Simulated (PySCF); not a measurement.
Al₂H₆, neutral, multiplicity 1. Atoms are numbered in the order given.

```xyz
8

Al     0.0000     0.0000     1.3033
Al     0.0000     0.0000    -1.3033
H      1.1447     0.0000     0.0000
H      0.0000    -1.4110     1.9938
H      0.0000     1.4110     1.9938
H     -1.1447     0.0000     0.0000
H      0.0000    -1.4110    -1.9938
H      0.0000     1.4110    -1.9938
```
Charge 0, spin multiplicity 1.

Coordinates come from a B3LYP-D3(BJ)/def2-TZVP optimisation. The isomer is the one that the SMILES or the coordinates give; other isomers of the formula were not compared.

Calculation: r2SCAN/def2-TZVPD (PySCF).

Gas-phase values at a fixed geometry.

```yaml
total_energy: -488.39974 hartree
point_group: D2h
highest_occupied_level: -7.67 eV
lowest_empty_level: -1.53 eV
orbital_gap: 6.14 eV
dipole_moment: 0.00 D
quadrupole, principal values (traceless, Buckingham form, about the centre of nuclear charge): -5.74, -1.06, 6.80 D·Å
mean_static_polarisability: 63.2 bohr³ (9.36 Å³)
polarisability_principal_values: 52.9, 61.3, 75.3 bohr³
```
